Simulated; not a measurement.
Species: Es3+. Configuration: [Rn] 5f10.

Calculated with a radial shooting solver on a logarithmic mesh with Libxc functionals: scalar-relativistic Kohn-Sham, BLYP, spin-polarised, spherical densities, point nucleus; open shells are filled with parallel spins first (spin-orbit coupling, left out, can overturn this in heavy ions).

Energy parts (eV):
total: -920584.03
kinetic: 1124765.86
electron-nucleus: -2366554.57
Hartree: 335926.25
exchange-correlation: -14721.56

Orbitals (lengths in bohr, moments of r in powers of bohr; <r^-3> diverges for s and p1/2; r(90%) holds 90 % of the orbital's charge):
orbital  occ.  eigenvalue (eV)  r(90%)  <r^-3>
1s up       1        -139417.2  0.0227       -
1s down     1        -139417.2  0.0227       -
2s up       1        -26852.02  0.0801       -
2s down     1        -26852.00  0.0801       -
2p up       3        -21633.64  0.0799   65440
2p down     3        -21633.62  0.0799   65440
3s up       1        -6956.567   0.194       -
3s down     1        -6956.002   0.194       -
3p up       3        -5534.322   0.207   16350
3p down     3        -5533.720   0.207   16350
3d up       5        -4449.232   0.195    1685
3d down     5        -4448.756   0.195    1686
4s up       1        -1867.328   0.405       -
4s down     1        -1866.964   0.405       -
4p up       3        -1404.871   0.446    4468
4p down     3        -1404.571   0.446    4467
4d up       5        -991.6931   0.472   426.0
4d down     5        -991.3565   0.471   425.9
4f up       7        -571.2138   0.476   97.99
4f down     7        -570.6747   0.476   97.98
5s up       1        -450.9064   0.813       -
5s down     1        -449.2027   0.812       -
5p up       3        -303.3709   0.930    1143
5p down     3        -301.1984   0.928    1149
5d up       5        -162.6806    1.10   91.44
5d down     5        -160.1840    1.10   91.92
5f up       7         -34.6952    1.72   11.23
5f down     3         -32.3310    1.76   11.05
6s up       1         -87.9139    1.78       -
6s down     1         -85.8231    1.80       -
6p up       3         -52.7371    2.26   183.5
6p down     3         -51.2770    2.29   177.4

The highest occupied level is 5f down at -32.331 eV. For comparison, the ionisation energy in NIST's Atomic Spectra Database is 38.8 eV (semi-empirical). In exact Kohn-Sham theory the highest level is minus the ionisation energy, but local and semilocal functionals leave it too shallow, through self-interaction and a potential that decays too fast; potentials with the right tail come closer. The density falls to 0.001 e/bohr^3 at r = 3.35 bohr. Spin moment in Bohr magnetons: 4.

Run on one thread of a shared host, so times are rough (Arm Neoverse N1): 0.51 s of CPU time, 0.51 s wall, 16 iterations on 2546 mesh points.
